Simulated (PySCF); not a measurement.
CH3Te, charge +1, singlet, at a GFN2-xTB geometry (a state made from the parent by changing its charge) (all electrons, no relativity). Base run: HF/STO-3G in PySCF.

Here is a job for PySCF.
```python
from pyscf import gto, scf

mol = gto.M(
    atom='''
C    -1.78585187   -0.11350895    0.03121048
Te    0.32967253    0.01682145   -0.00433466
H    -2.16148071   -0.84754375   -0.69940252
H    -2.16932593   -0.24143550    1.05604311
H    -2.09705358    0.89531761   -0.31850103
''',
    basis='sto-3g',
    charge=1,
    verbose=4,
)

mf = scf.RHF(mol)
mf.kernel()
mf.analyze()
```

Each row names what was changed in the base input (with any setting that the change needs).

```csv
change,E (Eh),HOMO (eV),HOMO-LUMO gap (eV),core-seconds (rough),outcome
base,-6585.99846,-14.35,7.32,0.6,converged
functional = b97-1,-6588.11186,-11.67,0.59,3,converged
functional = m06l,-,-,-,-,not converged
functional = m06,-6588.22900,-11.94,0.98,4,converged
functional = bhandhlyp,-6588.52820,-12.95,3.04,3,converged
functional = tpssh,-,-,-,-,not converged
functional = scan,-,-,-,-,not converged
functional = pbe; dispersion = d3zero,-,-,-,-,not converged
"functional = pw91,pw91",-,-,-,-,not converged
functional = mn15,-6584.26845,-12.47,2.07,4,converged
functional = r2scan,-,-,-,-,not converged
functional = b3lyp5,(withheld),(withheld),(withheld),3,converged
functional = o3lyp,-,-,-,-,not converged
```

### Question
Complete the blanks.

### Answer

- functional = b3lyp5, E (Eh): -6588.11625
- functional = b3lyp5, HOMO (eV): -11.63
- functional = b3lyp5, HOMO-LUMO gap (eV): 0.53

Absolute energies of different levels of theory aren't comparable as measures of quality.
